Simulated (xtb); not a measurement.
xtb input (GFN1-xTB):

```bash
xtb mol.xyz --gfn 1 --sp --chrg -1 --uhf 0
```
mol.xyz:
```
5

B     -0.23858232    -0.00199056    -1.32852059
H     -0.34039407     1.05302637    -1.89939799
H     -0.34121778    -1.05871324    -1.89608599
C      0.01327516     0.00011076     0.07392131
O      0.22435906     0.00187189     1.24931988
```

From its output:

```
[ERROR] Program stopped due to fatal error
-3- Single point calculation terminated
-2- xtb_calculator_singlepoint: Electronic structure method terminated
-1- scf: Self consistent charge iterator did not converge
########################################################################
```

Convergence was not reached.
